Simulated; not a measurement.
Input:

```yaml
crystal:
  periodic: [false, false, false]
  atoms:
    - { symbol: B, position_ang: [-1.351, 0.1288, 0.3338] }
    - { symbol: S, position_ang: [-1.0356, -1.6925, 1.533] }
    - { symbol: H, position_ang: [-1.6713, 1.0003, 1.0332] }
    - { symbol: H, position_ang: [-1.8796, -0.1695, -0.6568] }
    - { symbol: H, position_ang: [0.365, -0.8839, 0.7634] }
    - { symbol: O, position_ang: [0.3755, 0.1902, 0.079] }
    - { symbol: Si, position_ang: [1.314, 0.5504, -1.2044] }
    - { symbol: H, position_ang: [-0.8549, -1.0391, 2.6773] }
    - { symbol: H, position_ang: [0.6093, 0.2966, -2.4581] }
    - { symbol: H, position_ang: [1.6695, 1.9613, -1.0667] }
    - { symbol: H, position_ang: [2.4591, -0.3427, -1.0337] }
basis:
  gaussian: { orbitals: def2-SVP }
hamiltonian:
  xc: lda
relax:
  f_tol: 0.15
  max_steps: 25
  restrain:
    - { distance: [0, 5], at: 2.8, k: 30.0 }
    - { distance: [4, 1], at: 2.66, k: 30.0 }
    - { distance: [0, 1], at: 1.89, k: 30.0 }
    - { distance: [4, 5], at: 0.97, k: 30.0 }
```

Command:

```bash
$ dft run input.yaml --threads 2 --pin off --max-ram 3072MiB --backend cpu --events-out ev --progress --plain --runs-dir out
```

Hardware: 2 threads of Arm Neoverse V2, on a shared host.

Problem. Roughly how long does this run take, and how much memory?

Solution. 11 s, with a peak of 0.15 GiB, for 9 ionic steps.
